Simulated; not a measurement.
Program: an electronic-structure code.

The input (input.yaml):

```yaml
crystal:
  periodic: [false, false, false]
  atoms:
    - { symbol: O, position_ang: [-1.063823, -0.421456, -1.330185] }
    - { symbol: B, position_ang: [-0.5341, 0.281374, -0.253383] }
    - { symbol: O, position_ang: [0.59202, -0.214058, 0.333228] }
    - { symbol: Si, position_ang: [1.663901, -1.582398, 0.154478] }
    - { symbol: Al, position_ang: [-1.364135, 2.089339, 0.551097] }
    - { symbol: F, position_ang: [-0.632773, 2.820644, 1.924677] }
    - { symbol: H, position_ang: [-1.863588, -0.089741, -1.769073] }
    - { symbol: H, position_ang: [1.292886, -2.446486, -1.012832] }
    - { symbol: H, position_ang: [1.582483, -2.366312, 1.427405] }
    - { symbol: H, position_ang: [3.042363, -1.028496, -0.025827] }
    - { symbol: H, position_ang: [-2.649736, 2.90059, 0.021014] }
basis:
  gaussian: { orbitals: "6-31G" }
hamiltonian:
  xc: b3lyp
  dispersion: d4
neb:
  order_check: false
  images: 6
  f_tol: 0.03
  max_iterations: 8
  climbing: false
  final_atoms:
    - { symbol: O, position: [-0.42988157, 0.03017182, -1.53573452] }
    - { symbol: B, position: [-0.36995208, 0.38519599, -0.19324632] }
    - { symbol: O, position: [0.4650695, -0.3486519, 0.60595083] }
    - { symbol: Si, position: [1.51193144, -1.71023872, 0.22732618] }
    - { symbol: Al, position: [-1.47237437, 1.97060587, 0.71819908] }
    - { symbol: F, position: [-2.5271722, 2.8167652, -0.35783043] }
    - { symbol: H, position: [-1.01438047, 0.52560334, -2.13295603] }
    - { symbol: H, position: [0.69805033, -2.86671627, -0.27046915] }
    - { symbol: H, position: [2.17009429, -2.06168465, 1.52229524] }
    - { symbol: H, position: [2.54002176, -1.31024555, -0.78714987] }
    - { symbol: H, position: [-1.50590863, 2.51219485, 2.22421398] }
  initial_path: idpp
```

Launched with:

```bash
$ dft run input.yaml --threads 1 --pin off --max-ram 2048MiB --backend cpu --events-out ev --progress --plain --runs-dir out
```

Q: What happens when this is run?

A: The input was rejected before any iteration.

```
Error: 11 input errors — fix all and re-run
  1. invalid value for `neb.final_atoms`: atom 0 takes position alone, and under basis.gaussian position_ang alone
  2. invalid value for `neb.final_atoms`: atom 1 takes position alone, and under basis.gaussian position_ang alone
  3. invalid value for `neb.final_atoms`: atom 2 takes position alone, and under basis.gaussian position_ang alone
  4. invalid value for `neb.final_atoms`: atom 3 takes position alone, and under basis.gaussian position_ang alone
  5. invalid value for `neb.final_atoms`: atom 4 takes position alone, and under basis.gaussian position_ang alone
  6. invalid value for `neb.final_atoms`: atom 5 takes position alone, and under basis.gaussian position_ang alone
  7. invalid value for `neb.final_atoms`: atom 6 takes position alone, and under basis.gaussian position_ang alone
  8. invalid value for `neb.final_atoms`: atom 7 takes position alone, and under basis.gaussian position_ang alone
  9. invalid value for `neb.final_atoms`: atom 8 takes position alone, and under basis.gaussian position_ang alone
 10. invalid value for `neb.final_atoms`: atom 9 takes position alone, and under basis.gaussian position_ang alone
 11. invalid value for `neb.final_atoms`: atom 10 takes position alone, and under basis.gaussian position_ang alone
```

The B3LYP-D4/6-31G path search behind this (11 atoms in its input) lasted 0.03 s of wall time on one thread of Arm Neoverse V1. The host was shared, so the time is rough. The program was a development build.
